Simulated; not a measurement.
Program: an electronic-structure code.

Input file:

```yaml
crystal:
  periodic: [false, false, false]
  atoms:
    - { symbol: Si, position_ang: [-0.149394, -0.073585, 0.129896] }
    - { symbol: "N", position_ang: [0.127032, -0.122152, 1.798254] }
    - { symbol: H, position_ang: [-0.443235, -0.697163, 2.386318] }
    - { symbol: H, position_ang: [0.523461, 0.64916, 2.296998] }
    - { symbol: O, position_ang: [1.210343, -0.062431, -0.774034] }
    - { symbol: H, position_ang: [1.868105, -0.725598, -0.637921] }
    - { symbol: O, position_ang: [-1.01396, 1.217842, -0.351134] }
    - { symbol: H, position_ang: [-0.964354, 1.497477, -1.251759] }
    - { symbol: F, position_ang: [-0.962498, -1.42205, -0.182818] }
basis:
  gaussian: { orbitals: def2-SVP }
hamiltonian:
  xc: hf
md:
  timestep: 0.5
  n_steps: 25
  ensemble: NVE
  temperature: 500.0
  initial_velocities: maxwell_boltzmann
  seed: 80451
```

Run as:

```bash
$ dft run input.yaml --threads 1 --pin off --max-ram 2048MiB --backend cpu --events-out ev --progress --plain --runs-dir out
```

Does this input run?

The program refused the input.

```
Error: YAML parse error: error: line 20 column 13: unknown variant `NVE`, expected one of nve, nve_milne, nvt_langevin, nvt_nose_hoover, npt_langevin
  --> <input>:20:13
   |
18 |   timestep: 0.5
19 |   n_steps: 25
20 |   ensemble: NVE
   |             ^ unknown variant `NVE`, expected one of nve, nve_milne, nvt_langevin, nvt_nose_hoover, npt_langevin
21 |   temperature: 500.0
22 |   initial_velocities: maxwell_boltzmann
```

Cost: the run behind this (9 atoms in its input) lasted 0.03 s of wall time on one thread of Arm Neoverse V1. The host was shared, and the program was a development build.
